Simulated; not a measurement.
Results at the PBE0-D4/def2-TZVP geometry: LUMO energy (B3LYP/def2-TZVPP) -1.99 eV; HOMO–LUMO gap (PBE0/def2-TZVPP) 6.37 eV; size of the dipole moment (ωB97M-V/def2-TZVPP) 1.41 D.

Each molecule was computed in one conformer, which needn't be the lowest.

**Question.** Which molecule gave them?
A. `[CH3][Sn]([F])([F])[SH]`
B. `[CH3][Sn]([CH3])([CH3])[CH3]`
C. `C[O][Sn]([NH]C(C)C)([O]C)[O]C`
D. `CC[O][Sn]([Cl])([O]CC)[O]CC`

**Answer.** D. The others give `[CH3][Sn]([CH3])([CH3])[CH3]`: 0.30, 8.30, 0.00; `[CH3][Sn]([F])([F])[SH]`: -1.81, 6.65, 3.26; `C[O][Sn]([NH]C(C)C)([O]C)[O]C`: -1.24, 6.13, 2.18.

B3LYP here is the variant with VWN-RPA as its local correlation; programs differ in this.

Wall time of a run on species here: PBE0-D4/def2-TZVP vibrational analysis, 2.4 min. It ran on 4 threads (processor not recorded). Development build of the program.
